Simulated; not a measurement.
**C2HBeN: where a starting geometry ends**

The starting geometry of this gas-phase triplet was optimised with GFN2-xTB as a singlet.

```xyz
5

C     0.0034   -0.4794    2.1140
C     0.2158   -1.0813    1.0189
Be    0.5127   -1.8098   -0.2799
N    -0.4141    0.1245    3.1001
H     0.1459    0.3676    3.8954
```

Predict what becomes of its bonds when it is optimised with B3LYP-D3(BJ)/6-311G**.

It keeps its bonds.

The energy falls by 0.17 eV over 7 steps:

```json
{"step": "1", "E − E(last) (eV)": "0.172"}
{"step": "2", "E − E(last) (eV)": "0.052"}
{"step": "3", "E − E(last) (eV)": "0.022"}
{"step": "4", "E − E(last) (eV)": "0.008"}
{"step": "5", "E − E(last) (eV)": "0.001"}
{"step": "6", "E − E(last) (eV)": "0.000"}
{"step": "7", "E − E(last) (eV)": "0.000"}
```

Final geometry (Å):

```yaml
atoms:
  - { symbol: C, position_ang: [-0.0823, -0.4514, 2.1235] }
  - { symbol: C, position_ang: [0.2017, -1.0630, 1.0495] }
  - { symbol: Be, position_ang: [0.5779, -1.8456, -0.3172] }
  - { symbol: N, position_ang: [-0.4732, 0.1608, 3.1399] }
  - { symbol: H, position_ang: [0.2397, 0.3209, 3.8528] }
```

No frequencies were run, so the end isn't proven a minimum. Open shells are spin-unrestricted. The triplet needn't be the ground state. Run with an electronic-structure code, 48 s on 1 thread of Intel(R) Xeon(R) Processor @ 2.50GHz (Skylake/Cascade Lake), with other jobs on the host.
